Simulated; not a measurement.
Values are calculated unless marked as measured or tabulated.
The astatine anion At-, configuration [Rn]. Code: a radial shooting solver on a logarithmic mesh with Libxc functionals. Model: scalar-relativistic Kohn-Sham, PBE, spin-polarised, spherical densities, point nucleus; hard spherical wall at 8 bohr.

Unscreened Slater integrals over Kohn-Sham orbitals (eV). They are taken over the spin-up orbitals. Empty in this configuration: 7s.

\begin{tabular}{lr}
integral & value \\ \hline
F0(6p,6p) & 8.7899 \\
F2(6p,6p) & 4.6047 \\
F0(6p,6s) & 10.095 \\
G1(6p,6s) & 5.8151 \\
F0(6p,5d) & 11.149 \\
F2(6p,5d) & 3.1650 \\
G1(6p,5d) & 1.0529 \\
G3(6p,5d) & 0.91565 \\
F0(6p,7s) & 5.8645 \\
G1(6p,7s) & 1.0509 \\
F0(6s,6s) & 12.382 \\
F0(6s,5d) & 14.796 \\
G2(6s,5d) & 2.7943 \\
F0(6s,7s) & 6.1294 \\
G0(6s,7s) & 0.30902 \\
F0(5d,5d) & 21.840 \\
F2(5d,5d) & 11.495 \\
F4(5d,5d) & 7.7326 \\
F0(5d,7s) & 6.3986 \\
G2(5d,7s) & 0.26096 \\
F0(7s,7s) & 5.0662 \\
\end{tabular}

Timing: the calculation behind this took 0.44 s on one thread (processor not recorded).
